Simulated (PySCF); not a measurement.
An unknown gives this computed stick spectrum. Method used: PySCF 2.14.0, density-fitted response routines, TDDFT CAM-B3LYP/def2-SVPD, vertical, gas phase, core orbitals frozen in the response. Geometries: PBE0-D3(BJ)/def2-SVP, one conformer each.

```json
{"state": "S1", "ν̃ (cm⁻¹)": "47700", "f": "0.0003", "main configurations (H = HOMO, L = LUMO)": "H→L (96%)"}
{"state": "S2", "ν̃ (cm⁻¹)": "50790", "f": "0.0030", "main configurations (H = HOMO, L = LUMO)": "H-1→L (78%), H-2→L (19%)"}
{"state": "S3", "ν̃ (cm⁻¹)": "61140", "f": "0.034", "main configurations (H = HOMO, L = LUMO)": "H-2→L (79%), H-1→L (19%)"}
{"state": "S4", "ν̃ (cm⁻¹)": "63390", "f": "0.0037", "main configurations (H = HOMO, L = LUMO)": "H-3→L (98%)"}
{"state": "S5", "ν̃ (cm⁻¹)": "63710", "f": "0.0084", "main configurations (H = HOMO, L = LUMO)": "H-4→L (97%)"}
{"state": "S6", "ν̃ (cm⁻¹)": "64740", "f": "0.0093", "main configurations (H = HOMO, L = LUMO)": "H→L+1 (93%)"}
{"state": "S7", "ν̃ (cm⁻¹)": "67500", "f": "0.025", "main configurations (H = HOMO, L = LUMO)": "H-1→L+1 (85%), H→L+3 (8%)"}
{"state": "S8", "ν̃ (cm⁻¹)": "70030", "f": "0.011", "main configurations (H = HOMO, L = LUMO)": "H-2→L+1 (76%)"}
{"state": "S9", "ν̃ (cm⁻¹)": "72600", "f": "0.0071", "main configurations (H = HOMO, L = LUMO)": "H→L+3 (31%), H-5→L (24%), H-3→L+1 (18%)"}
{"state": "S10", "ν̃ (cm⁻¹)": "72760", "f": "0.0094", "main configurations (H = HOMO, L = LUMO)": "H-5→L (66%), H→L+3 (16%)"}
```

Orbital energies (eV): HOMO-3 -10.80, HOMO-2 -10.42, HOMO-1 -10.11, HOMO -9.78, LUMO 0.46, LUMO+1 1.18, LUMO+2 1.99.

Problem. Which candidate is it?
A. `CB(C)NC`
B. `BNC(C)C`
C. `C1CCCB1`
D. `CCCBN`
E. `[BH3-][NH2+]CC=C`

Solution. C. Its S1, at 5.91 eV, is the lowest among the candidates; the nearest of the others has S1 at 6.62 eV. S1 is HOMO→LUMO (96%). Löwdin shares by element: HOMO carbon 52% or more, boron 27% (atoms not listed hold the other 21%); LUMO boron 48%, carbon 25% or more, hydrogen 10% or more (atoms not listed hold the other 17%). At the same level the other candidates give, for their lowest levels:
- `BNC(C)C`: 7.23 eV (f 0.000); 7.37 eV (f 0.032); 7.59 eV (f 0.299); 8.28 eV (f 0.012); 8.62 eV (f 0.002); T1 5.70 eV; HOMO -9.27, LUMO 1.15 eV
- `[BH3-][NH2+]CC=C`: 6.98 eV (f 0.039); 6.98 eV (f 0.022); 7.35 eV (f 0.010); 7.45 eV (f 0.239); 7.61 eV (f 0.001); T1 4.43 eV; HOMO -9.15, LUMO 0.65 eV
- `CCCBN`: 7.40 eV (f 0.002); 7.55 eV (f 0.041); 7.97 eV (f 0.008); 8.44 eV (f 0.192); 8.69 eV (f 0.000); T1 6.58 eV; HOMO -9.70, LUMO 1.07 eV
- `CNB(C)C`: 6.62 eV (f 0.000); 7.79 eV (f 0.017); 7.82 eV (f 0.001); 7.88 eV (f 0.276); 7.90 eV (f 0.035); T1 6.22 eV; HOMO -8.75, LUMO 0.95 eV
Triplets come from the Tamm–Dancoff approximation.


Cost: 5 timed runs behind this (TDDFT CAM-B3LYP/def2-SVPD; inputs of 14 to 15 atoms) took 63 s to 3.9 min of wall time each (median 91 s), on one thread of Arm Neoverse N1 or Arm Neoverse V2 (where recorded). Some hosts were shared with other jobs.
